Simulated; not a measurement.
The same path of BFH3NO + BrH (9 atoms, charge 0, multiplicity 1) was run twice with different band settings. Lost on the way: Br8–H9. Made: B1–Br8, N2–H9.

Level of theory: RKS PBE-D4/def2-SVP.

Relaxed end points:

```xyz
9
Properties=species:S:1:pos:R:3
B 0.136 -0.448 0.196
N 0.192 -0.023 1.593
H -0.623 -0.219 2.181
H 1.061 -0.215 2.102
F 1.241 -0.986 -0.341
O -0.949 -0.264 -0.592
H -1.584 0.381 -0.216
Br -1.357 2.679 1.093
H -0.368 1.582 1.427
```

```xyz
9
Properties=species:S:1:pos:R:3
B -0.166 0.332 0.242
N 0.004 0.095 1.858
H -0.110 -0.904 2.091
H 0.931 0.419 2.167
F 0.938 -0.257 -0.349
O -1.433 -0.204 -0.042
H -1.676 -0.037 -0.969
Br -0.028 2.400 0.093
H -0.712 0.643 2.355
```

Common settings: climbing image yes; spring 5.0 eV/Å²; optimiser quadratic models (default); start path through a guess of the saddle point; force threshold 0.03 eV/Å; iteration limit 60; end points relaxed.

| run | movable images |
| --- | --- |
| 1 | 5 |
| 2 | 1 |

Problem. What does each run give, and how far can it be trusted?

Solution. Run 1: converged after 38 iterations, highest image 0.341 eV above the first end. A vibrational analysis at the climbing image gives one clearly imaginary mode, 222i cm⁻¹: a first-order saddle point.
Run 2: converged after 54 iterations, highest image 0.341 eV above the first end. Another band between the same ends (5 images) ends at a top of the same energy, where a vibrational analysis finds 1 clearly imaginary mode. So few images can step over the top or miss a turn of the path.
The orbitals stay closed-shell, which can raise the energy where a bond breaks towards radicals; this wasn't checked here.

Wall time of the runs: PBE-D4/def2-SVP relaxation (2 runs, 9 atoms), 36 to 49 s each; PBE-D4/def2-SVP vibrational analysis, 52 s; PBE-D4/def2-SVP path search (2 runs, 9 atoms), 87 s to 5.3 min each. They ran on 2 threads of Arm Neoverse V2. Launch command: `dft run input.yaml --threads 2 --pin off --max-ram 3072MiB --backend cpu --events-out ev --progress --plain --runs-dir out`. The times give a sense of scale, and aren't a controlled comparison. The hosts were shared with other jobs. The program was a development build.
